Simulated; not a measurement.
All-electron atom: the polonium ion Po12+ in [Xe] 4f14 5d4. Method: Dirac Kohn-Sham, BLYP, spin-unpolarised, spherical densities, finite nucleus; open shells fill j = l - 1/2 first; Fermi nuclear charge, rms radius 5.5628 fm; computed with a radial shooting solver on a logarithmic mesh with Libxc functionals.

Normalised radial functions P(r) = r R(r) (large component), r in bohr:

r	4f5/2
0.002346	0.0000
0.002688	0.0000
0.003079	0.0000
0.003528	0.0000
0.004042	0.0000
0.00463	0.0000
0.005305	0.0000
0.006078	0.0000
0.006963	0.0001
0.007978	0.0001
0.00914	0.0002
0.01047	0.0003
0.012	0.0005
0.01374	0.0007
0.01587	0.0012
0.01819	0.0020
0.02083	0.0032
0.02387	0.0050
0.02735	0.0079
0.03133	0.0124
0.0359	0.0193
0.04113	0.0297
0.04712	0.0452
0.05398	0.0678
0.06185	0.1003
0.07085	0.1459
0.08118	0.2085
0.093	0.2917
0.1066	0.3990
0.1221	0.5322
0.141	0.7005
0.1615	0.8800
0.1851	1.0696
0.212	1.2543
0.2429	1.4155
0.2783	1.5333
0.3188	1.5899
0.3653	1.5741
0.4185	1.4850
0.4794	1.3320
0.5493	1.1326
0.6293	0.9094
0.721	0.6862
0.826	0.4833
0.9464	0.3149
1.084	0.1879
1.252	0.0975
1.435	0.0465
1.644	0.0194
1.883	0.0070
2.157	0.0021
2.472	0.0005
2.832	0.0001
3.244	0.0000

4f5/2: eigenvalue -385.45 eV, 0 radial nodes, <r> = 0.422 bohr, 90 % of the charge inside 0.664 bohr.

Run time: the calculation behind this needed 0.13 s of wall time on one thread (processor not recorded).
